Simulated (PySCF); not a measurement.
Calculation: PySCF with B3LYP-D3(BJ)/def2-TZVP // B3LYP-D3(BJ)/def2-SVP. All species are isolated molecules in the gas phase. One relaxed conformer stands for a flexible species; it need not be the lowest. B3LYP has the VWN-RPA correlation part, as in Gaussian. Excitations are Tamm–Dancoff values on a coarser integration grid. The basis has no diffuse functions, so Rydberg states are missing or too high.

Reference species (SMILES): `C(C=C)(c1ccc(cc1)[SiH3])=C` (C–C–C–C torsion -170°, C–C–C–C torsion -127°) (neutral, multiplicity 1).

| Property | Result |
|---|---|
| S1–T1 gap (TDA) | 1.73 eV |
| S1 oscillator strength | 0.103 |
| T1 excitation (TDA) | 3.06 eV |
| HOMO–LUMO gap | 5.06 eV |

Changed species: `C=C/C=C(\[SiH3])c1ccccc1` (C–C–C–C torsion -178°, Si–C–C–C torsion -142°).

**Question.** What does the change do to the S1–T1 gap (TDA), S1 oscillator strength, T1 excitation (TDA) and HOMO–LUMO gap?

**Answer.** the S1–T1 gap (TDA) rises by 0.09 eV, to 1.82 eV; the S1 oscillator strength rises by 0.635, to 0.738; the T1 excitation (TDA) falls by 0.42 eV, to 2.64 eV; the HOMO–LUMO gap falls by 0.67 eV, to 4.39 eV.
